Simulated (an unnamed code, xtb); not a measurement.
## Two structures of CH7GeOSi+

We compare I, `C[SiH+][O][GeH3]`, a singlet, with II, a singlet given by its coordinates. Both are isolated ions in the gas phase, relaxed with PBE-D3(BJ)/def2-SVP; the shapes shown needn't be the lowest conformers.

I (Å):

```xyz
11

C    -0.9325    0.5296    1.0709
Ge    1.4831    2.2533   -2.7849
O     0.5853    1.5238   -1.2848
Si    0.3756    0.3831   -0.1998
H    -0.4674    0.4813    2.0807
H    -1.6178   -0.3435    0.9914
H    -1.5037    1.4715    0.9611
H     1.2824   -0.8011   -0.2613
H     2.0115    3.5771   -2.2102
H     2.5571    1.1987   -3.1158
H     0.3355    2.3692   -3.8007
```

II (Å):

```xyz
11

C     0.5079   -0.7607   -1.3700
Ge    0.7769    0.3553    2.6181
O     0.5928    1.2181    0.8434
Si   -0.3648    0.7029   -0.6421
H     0.5230   -1.6217   -0.6721
H     1.5430   -0.5135   -1.6789
H    -0.1530   -0.8241    2.0357
H    -0.3039    1.9642   -1.4406
H     1.0663    2.0735    0.7516
H    -1.7071    0.4331   -0.0501
H    -0.0472   -1.0809   -2.2782
```

Close contacts (Å): C1–Si4 1.85, Ge2–O3 1.98, O3–Si4 1.84, C1–H5 1.11, C1–H6 1.11, C1–H11 1.11, Ge2–H7 1.61, O3–H9 0.98, Si4–H8 1.49, Si4–H10 1.49.

Quicker runs give these differences E(II) − E(I): GFN2-xTB −0.8 kcal/mol; HF/STO-3G +7.4 kcal/mol (at GFN2-xTB geometries); r2SCAN-D4/def2-SVP +7.5 kcal/mol (at GFN2-xTB geometries).

**Question.** Estimate which is lower in electronic energy at CCSD(T)/def2-SVP + ΔMP2/def2-TZVPP, and by roughly how much.

**Answer.** The CCSD(T)/def2-SVP + ΔMP2/def2-TZVPP calculation puts structure I lower, by 9.0 kcal/mol.

How the difference moves with the method:

```
                             level             geometry  E(II) − E(I) (kcal/mol)  departure from the last row (kcal/mol)  job, with rough time for the two
                          GFN2-xTB             GFN2-xTB                      −0.8                                    −9.8              optimisation
                         HF/STO-3G             GFN2-xTB                      +7.4                                    −1.7               single point, 0.8 s
                r2SCAN-D4/def2-SVP             GFN2-xTB                      +7.5                                    −1.5               single point, 5.4 s
               PBE-D3(BJ)/def2-SVP  PBE-D3(BJ)/def2-SVP                      +3.6                                    −5.4             optimisation, 2.2 min
                       HF/def2-SVP  PBE-D3(BJ)/def2-SVP                      +6.4                                    −2.6           part of the CCSD(T) run
                      MP2/def2-SVP  PBE-D3(BJ)/def2-SVP                      +9.3                                    +0.3           part of the CCSD(T) run
                  CCSD(T)/def2-SVP  PBE-D3(BJ)/def2-SVP                      +5.3                                    −3.7                      single point
CCSD(T)/def2-SVP + ΔMP2/def2-TZVPP  PBE-D3(BJ)/def2-SVP                      +9.0                                                        single point, 55 s
```

GFN2-xTB puts the two in the other order. The largest departure from CCSD(T)/def2-SVP + ΔMP2/def2-TZVPP is that of GFN2-xTB, 9.8 kcal/mol. The last row adds to CCSD(T) the change of the MP2 difference between the two basis sets, here +3.7 kcal/mol, a large step that makes the value less sure.

With harmonic frequencies from PBE-D3(BJ)/def2-SVP (ideal gas, rigid rotor, one conformer each, 298.15 K, 1 atm): on the last row, ΔE + ΔZPE = +11.1 kcal/mol. A mode under 50 cm⁻¹ makes harmonic enthalpies and free energies unreliable, so none is given.

The correlated steps freeze 16 core orbitals; the filled d shell of Ge is correlated, in a basis made for valence electrons. Codes used: unnamed code, xtb 6.7.1; the last row on 2 threads of Intel(R) Xeon(R) Platinum 8259CL CPU @ 2.50GHz (Skylake/Cascade Lake) on a shared host.
